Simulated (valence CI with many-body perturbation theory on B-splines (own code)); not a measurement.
**Bk83+: fill in the table**

Method: relativistic CI+MBPT: four valence electrons over a frozen Dirac-Fock core [Ne], a basis of 11 s, 11 p, 10 d, 8 f, 5 g, 2 h functions for each j, with the one-electron correlation potential Σ1, the two-electron term Σ2, the three-electron term Σ3, Breit, model QED; selected CI, second order for the rest, scaled by the run's own slope (own B-spline code, finite nucleus).

The last digits are not significant, and no measured levels were compared; by estimate large intervals hold to a few tenths of a per cent, small ones and those within an open d or f shell to about a per cent. Among the levels kept, up to 590 cm⁻¹ of a level comes from second order outside the variational space, and about a tenth of that is noise between levels of different J, which matters for small intervals.

| Level | E (× 10³ cm⁻¹) |
| --- | --- |
| (3s^2 3p1/2^2) J=0 | 0.00 |
| (3s^2 3p1/2 3p3/2) J=1 | ? |
| (3s^2 3p1/2 3p3/2) J=2 | 11026 |
| (3s 3p1/2^2 3p3/2) J=2 | 13099 |
| (3s 3p1/2^2 3p3/2) J=1 | ? |
| (3s^2 3p1/2 3d3/2) J=2 | 13432 |
| (3s^2 3p1/2 3d3/2) J=1 | 14023 |
| (3s 3p1/2^2 3d3/2) J=1 | 15658 |
| (3s 3p1/2^2 3d3/2) J=2 | 15748 |
| (3s^2 3p1/2 3d5/2) J=2 | 15946 |
| (3s^2 3p1/2 3d5/2) J=3 | ? |
| (3s 3p1/2^2 3d5/2) J=3 | ? |
| (3s 3p1/2^2 3d5/2) J=2 | 18287 |
| (3s^2 3p3/2^2) J=2 | ? |
| (3s^2 3p3/2^2) J=0 | 22280 |
| (3s 3p1/2 3p3/2^2) J=2 [a] | 23888 |
| (3s 3p1/2 3p3/2^2) J=3 | 24116 |
| (3s 3p1/2 3p3/2^2) J=0 | 24206 |
| (3s 3p1/2 3p3/2^2) J=2 [b] | ? |
| (3s 3p1/2 3p3/2^2) J=1 [a] | 24384 |

Levels are named by their leading jj configuration (3d3/2^4 stands for four electrons in 3d with j = 3/2), which in mixed levels can hold well under half, so a name can repeat and another be missing. Letters in brackets count levels of one name in rising energy.

Question: The levels stand in rising order. What does the calculation give for the missing energies?

Answer: (3s^2 3p1/2 3p3/2) J=1 10929; (3s 3p1/2^2 3p3/2) J=1 13354; (3s^2 3p1/2 3d5/2) J=3 15975; (3s 3p1/2^2 3d5/2) J=3 18120; (3s^2 3p3/2^2) J=2 22050; (3s 3p1/2 3p3/2^2) J=2 [b] 24349.

Run time: the calculation behind this took 1.7 min on one thread of Arm Neoverse V2. The host was shared with other jobs.
